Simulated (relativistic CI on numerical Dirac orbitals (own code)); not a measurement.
Method of calculation: Dirac-Coulomb-Breit CI, orbitals from a KLI potential per configuration, model QED, unscaled Slater integrals (own radial code, finite nucleus).

Configurations in the expansion (outside the closed core [Ar] 3d10): 4s²4p², 4s²4p4d, 4s4p³, 4s²4d², 4p⁴, 4s²4p4f, 4s4p²4d, 4s²4f², 4s4p²4f, 4p²4d², 4s²4d4f, 4s4p4d², 4p³4d, 4p²4f², 4s4p4d4f, 4p³4f, 4s4p4f², 4s²4d5s, 4p²4d4f, 4s²4p5s, 4s²4f5s, 4s²4p5p, 4s4p4d5s, 4p³5s, 4s²4p5d, 4s4p²5s, 4s4p4f5s, 4s²4p5f, 4p²4d5s, 4s²4p5g, 4s4p²5p, 4s²5s², 4p²4f5s, 4s4p²5d, 4s4p²5f, 4s²4p6s. Levels of other configurations are missing.

At this charge energies of transitions that change n are usually good to better than 1 %, and those within a shell (Δn = 0) to a few per cent.

Outline of the computed level scheme of Es LXVIII. Lowest level of each configuration: 4s²4p² ³P0 at 0.00 eV; 4s4p³ ³P°2 at 630.07 eV; 4s²4p4d ³F°2 at 705.17 eV; 4s4p²4d ³D1 at 876.74 eV; 4s²4p4f ³G3 at 1073.99 eV; 4s4p²4f ³F°2 at 1247.06 eV; 4p⁴ ³P2 at 1288.30 eV.

Some strong electric-dipole decays among the lowest 45 levels: 4s²4p4d ³D°1 → 4s²4p² ³P0 (1.7e+13 s⁻¹); 4s²4p4d ³P°0 → 4s²4p² ³P1 (1.2e+13 s⁻¹); 4s²4p4d ³P°1 → 4s²4p² ³P1 (1.1e+13 s⁻¹); 4s²4p4d ³F°3 → 4s²4p² ¹D2 (1.0e+13 s⁻¹); 4s²4p4d ³D°2 → 4s²4p² ¹D2 (9.3e+12 s⁻¹); 4s4p³ ¹D°2 → 4s²4p² ¹D2 (8.4e+12 s⁻¹); 4s4p³ ³S°1 → 4s²4p² ¹D2 (7.5e+12 s⁻¹); 4p⁴ ¹S0 → 4s4p³ ³D°1 (6.4e+12 s⁻¹).

LS names give the leading component of a level, which can be under half, so a name can repeat, a term be missing and a line seem to break the LS rules.

Time and hardware: the calculation behind this took 3.2 s on one thread (processor not recorded).
